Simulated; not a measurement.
**A geometry optimisation of CH4F3NTi with PBE0-D4/def2-SVP**

The starting geometry of this gas-phase singlet was optimised with GFN2-xTB.

```xyz
10

C     0.1848   -0.8356    1.2495
F    -0.4027    0.4600   -2.5482
F     0.9585    2.0593   -0.4932
F    -1.9450    1.3262   -0.2072
N     0.1895   -0.6803   -0.1401
Ti   -0.4390    1.2160   -1.0082
H    -0.4399   -1.3563   -0.5954
H    -0.8067   -0.8773    1.6868
H     0.9286   -0.2358    1.7629
H     1.1410   -0.7752   -0.5229
```

Problem. Where would you expect an optimisation with PBE0-D4/def2-SVP to take it?

Solution. A new bond forms, giving a structure given below by its coordinates. Contacts that close: C1–Ti6 (3.11 → 2.03 Å).

The energy falls by 2.59 eV over 17 steps:

| step | E − E(last) (eV) |
| --- | --- |
| 1 | 2.593 |
| 3 | 1.831 |
| 5 | 0.485 |
| 6 | 0.322 |
| 8 | 0.150 |
| 10 | 0.079 |
| 12 | 0.011 |
| 13 | 0.002 |
| 15 | 0.000 |
| 17 | 0.000 |

Final geometry (Å):

```xyz
10

C    -0.2096   -0.4113    0.8347
F    -1.3265    0.3103   -1.9675
F     1.0709    1.8680   -0.8353
F    -1.5411    2.1314    0.1587
N     0.6049   -0.8543   -0.2791
Ti   -0.4380    0.9963   -0.6169
H     0.3038   -1.6972   -0.7613
H    -1.0645   -1.0597    1.0614
H     0.3569   -0.1352    1.7322
H     1.6124   -0.8472   -0.1427
```

The end wasn't checked by frequencies. Run with an electronic-structure code, 75 s on 2 threads of Arm Neoverse V1, on a shared host.
